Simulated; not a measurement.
Reaction (formal exchange of groups at the Al–C bond): `C[C](C)([AlH2])S` + `C=C(N)Cl` → `N/C(Cl)=[CH]/[AlH2]` + `CC(C)S`

Program: an electronic-structure code. Geometries: PBE0-D4/def2-TZVP. ΔE: electronic, gas phase. CCSD(T)/CBS is the MP2 limit (def2-TZVPP, def2-QZVPP) plus CCSD(T) − MP2 in def2-TZVPP, frozen cores. DFT in def2-TZVPP. Each species was taken in one conformer, which may not be the lowest.

```csv
species,r2SCAN energy (Eh)
`C[C](C)([AlH2])S`,-760.26510
`C=C(N)Cl`,-593.50970
`N/C(Cl)=[CH]/[AlH2]`,-836.51456
`CC(C)S`,-517.28180
```

(1) Work out ΔE.

Largest T1 diagnostic among the species: 0.012.

## Answers

(1) ΔE = (-836.51456) + (-517.28180) − (-760.26510) − (-593.50970) = -0.02156 Eh = -13.5 kcal/mol. CCSD(T)/CBS gives -11.6 kcal/mol.

In def2-TZVPP, CCSD(T) changes the Hartree–Fock value by +2.9 kcal/mol (the triples alone add +0.2 kcal/mol) and MP2 changes it by +2.6 kcal/mol. The D4 term adds +1.2 kcal/mol with B3LYP and +0.6 kcal/mol with PBE0; it sums over pairs of atoms, weighted by their polarisabilities, and B3LYP, whose exchange is more repulsive, gets the larger term.

B3LYP here is the variant with VWN-RPA as its local correlation; programs differ in this.

Wall times of runs on species here (8 to 14 atoms): PBE0-D4/def2-TZVPP single point (4 runs), 1.8 to 5.5 s each; PBE0-D4/def2-TZVP vibrational analysis (2 runs), 93 to 98 s each. They ran on 2 to 4 threads of Arm Neoverse V1 (where recorded). Some hosts were shared with other jobs. The program was a development build.
